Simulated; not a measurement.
`C[N](C)[Zn][Cl]` + CH₃SH → `C[S][Zn][Cl]` + `CNC` at 500 K and 1 bar (ligand exchange at a Zn–N bond).

Isolated molecules relaxed with PBE0-D4/def2-TZVP; ΔE leaves out vibrations. CCSD(T)/CBS is the MP2 limit (def2-TZVPP, def2-QZVPP) plus CCSD(T) − MP2 in def2-TZVPP, frozen cores. This one scheme is used for every species. Scalar relativity is left out up to krypton. Each species was taken in one conformer, which may not be the lowest.

```csv
species,CCSD(T)/CBS energy (Eh),H − E (kJ/mol),S (J/(mol·K))
`C[N](C)[Zn][Cl]`,-2372.62212,263.7,430.1
CH₃SH,-438.22835,145.1,283.7
`C[S][Zn][Cl]`,-2675.87800,144.2,398.2
`CNC`,-135.00321,273.8,313.8
```

H − E and S are ideal-gas, rigid-rotor, harmonic terms from PBE0-D4/def2-TZVP, for one conformer and one mirror image of each species. 1 Eh = 2625.50 kJ/mol, R = 8.31446 J/(mol·K).

By hand: ΔE, ΔH, ΔS and ΔG.

ΔE = (-2675.87800) + (-135.00321) − (-2372.62212) − (-438.22835) = -0.03074 Eh = -80.7 kJ/mol. Δ(H − E) = 144.2 + 273.8 − 263.7 − 145.1 = 9.2, so ΔH = -71.5 kJ/mol. ΔS = 398.2 + 313.8 − 430.1 − 283.7 = -1.8 J/(mol·K). ΔG = -71.5 − 500 × (-1.8)/1000 = -70.6 kJ/mol.

By hand: the equilibrium constant, and the temperature at which ΔG would vanish if ΔH and ΔS stayed fixed.

log₁₀ K = −ΔG/(RT ln 10) = 7.4. ΔG = 0 at ΔH/ΔS = 39722 K, far beyond where these terms or the molecules hold.

The number of gas molecules stays the same, so ΔS is small and ΔH decides. A doubt of 5 kJ/mol in ΔE shifts log₁₀ K by 0.5 here. Other conformers and mirror images would add mixing entropy, several J/(mol·K) or more a flexible species. Modes under 60 cm⁻¹, often nearly free rotors, make the harmonic entropy too high. These are equilibria of isolated gas molecules and say nothing of rates. Largest T1 diagnostic: 0.014 (customary marks: 0.02 for closed shells, 0.045 for open ones).

Wall times of runs on species here (6 to 11 atoms): PBE0-D4/def2-TZVPP single point (4 runs), 0.35 to 2.5 s each on 2 to 8 threads; MP2/def2-QZVPP single point, 12 s on 2 threads; CCSD(T)/def2-TZVPP single point (2 runs), 1.4 to 26 s each on 2 to 4 threads; CCSD(T)/def2-QZVPP single point, 14 s on 4 threads; PBE0-D4/def2-TZVP relaxation (4 runs), 2.7 to 30 s each on 2 to 8 threads; PBE0-D4/def2-TZVP vibrational analysis (4 runs), 7.5 s to 1.9 min each on 2 to 8 threads. They ran on Arm Neoverse V2 or Intel Xeon 6975P-C (where recorded). Some hosts were shared, and the program was a development build.
